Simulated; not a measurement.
Values are calculated unless marked as measured or tabulated.
Initial-state core-level shifts of the bohrium ion Bh3+ when its valence configuration changes from [Rn] 5f14 6d4. Level of theory: scalar-relativistic Kohn-Sham, PBE, spin-polarised, spherical densities, point nucleus; open shells are filled with parallel spins first (spin-orbit coupling, left out, can overturn this in heavy ions) (a radial shooting solver on a logarithmic mesh with Libxc functionals). Shifts are changes of the shell-averaged eigenvalues in eV (positive: less bound).

valence                2p       4d       5s      6s
5f14 6d3 7s1       -2.336   -2.272   -2.255  -2.234
5f13 6d3 7s2      -12.991  -13.226  -12.816  -9.207
5f12 6d6          -16.240  -17.009  -16.219  -9.018
5f13 6d5           -7.916   -8.303   -7.946  -4.436
5f14 6d3.5 7s0.5   -1.160   -1.129   -1.121  -1.113
5f13 6d4 7p1      -12.305  -12.630  -12.247  -8.658
5f14 6d3 7p1       -4.285   -4.228   -4.207  -4.156
5f14 6d3.5 7p0.5   -2.135   -2.108   -2.099  -2.077
5f13.5 6d4.5       -3.939   -4.131   -3.962  -2.233

Time and hardware: 10 timed runs behind this took 0.42 to 0.45 s of wall time each (median 0.44 s), on one thread (processor not recorded).
